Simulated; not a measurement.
`C[S][Zn][NH2]` + `[Cl][Hf]([Cl])([Cl])[Br]` → `C[S][Zn][Br]` + `[NH2][Hf]([Cl])([Cl])[Cl]`  (redistribution)

Computed with an electronic-structure code on PBE0-D4/def2-TZVP structures; ΔE is electronic, products minus reactants. CCSD(T)/CBS is the MP2 limit (def2-TZVPP, def2-QZVPP) plus CCSD(T) − MP2 in def2-TZVPP, frozen cores. Functionals use def2-TZVPP. B3LYP here is the variant with VWN-RPA as its local correlation; programs differ in this. HSE06 is defined as in plane-wave codes. def2 core potentials past Kr. For Br, Hf outer-core shells are correlated without core-valence functions, which leaves a few kJ/mol of doubt a bond. Scalar relativity is left out up to krypton. One conformer a species, not always the lowest.

(1) Is it downhill or uphill in electronic energy at CCSD(T)/CBS, and by how much? (Best estimate.)

(2) What do these levels give: B97M-V, HSE06-D4, ωB97M-V, B3LYP, r2SCANh, HF/def2-TZVPP? (Estimate.)

Largest T1 diagnostic among the species: 0.014.

Results:

(1) Computed: Downhill: ΔE = -12.2 kcal/mol.

(2) The program gave: B97M-V -11.5, HSE06-D4 -12.6, ωB97M-V -12.9, B3LYP -12.8, r2SCANh -12.2, HF/def2-TZVPP -18.8 kcal/mol.

In def2-TZVPP, CCSD(T) changes the Hartree–Fock value by +7.9 kcal/mol (the triples alone add +1.4 kcal/mol) and MP2 changes it by +10.0 kcal/mol. From r2SCAN to r2SCAN0 (25 % exact exchange), in def2-TZVPP and without D4, ΔE moves by −1.7 kcal/mol.

Wall-clock times of runs on species here (5 to 9 atoms): PBE0-D4/def2-TZVPP single point (4 runs), 2.1 to 6 s each; wB97M-V/def2-TZVPP single point (4 runs), 6.5 to 20 s each; PBE0-D4/def2-TZVP relaxation (4 runs), 27 to 47 s each; CCSD(T)/def2-TZVPP single point (2 runs), 3.5 to 5.2 min each. They ran on 4 threads of Arm Neoverse V1 or Intel Xeon Platinum 8581C. The hosts were shared with other jobs. The program was a development build.
